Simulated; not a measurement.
Values are calculated unless marked as measured or tabulated.
Species: the silicon ion Si+. Configuration: [Ne] 3s2 3p1 (the NIST ground configuration). Level of theory: scalar-relativistic Kohn-Sham, exchange-only B88, spin-polarised, spherical densities, point nucleus; open shells are filled with parallel spins first (a radial shooting solver on a logarithmic mesh with Libxc functionals).

Radial electron density D(r) = 4 pi r^2 rho(r):

```
   r/bohr * D(r) (the largest magnitude, 15.8, reaches the edge; | marks zero)
 0.004593 |*
 0.005179 | *
 0.005886 | *
 0.006637 |  *
 0.007543 |   *
 0.008505 |    *
 0.009666 |     *
   0.0109 |      *
  0.01239 |        *
  0.01397 |         *
  0.01587 |            *
   0.0179 |              *
  0.02018 |                 *
  0.02293 |                     *
  0.02586 |                        *
  0.02939 |                             *
  0.03314 |                                 *
  0.03766 |                                      *
  0.04246 |                                          *
  0.04826 |                                              *
  0.05441 |                                                  *
  0.06185 |                                                     *
  0.06973 |                                                      *
  0.07925 |                                                      *
  0.08936 |                                                     *
   0.1007 |                                                  *
   0.1145 |                                              *
   0.1291 |                                          *
   0.1467 |                                      *
   0.1654 |                                  *
    0.188 |                                 *
    0.212 |                                 *
    0.241 |                                    *
   0.2717 |                                       *
   0.3088 |                                            *
   0.3482 |                                               *
   0.3925 |                                                 *
   0.4461 |                                                *
    0.503 |                                             *
   0.5717 |                                      *
   0.6446 |                               *
   0.7326 |                       *
    0.826 |                *
   0.9388 |           *
    1.059 |       *
    1.203 |     *
    1.356 |     *
    1.542 |     *
    1.738 |     *
     1.96 |    *
    2.228 |    *
    2.511 |   *
    2.854 |  *
    3.218 | *
    3.658 |*
    4.124 |*
    4.687 *
    5.285 *
    6.007 *
    6.773 *
    7.697 *
    8.679 *
```

D(r) has 3 maxima, at r = 0.0749, 0.405, 1.68 bohr, and minima at 0.194, 1.42 bohr, inside which lie 2.19, 10.44 electrons.

Cost: the run behind this needed 0.1 s of wall time on one thread (processor not recorded).
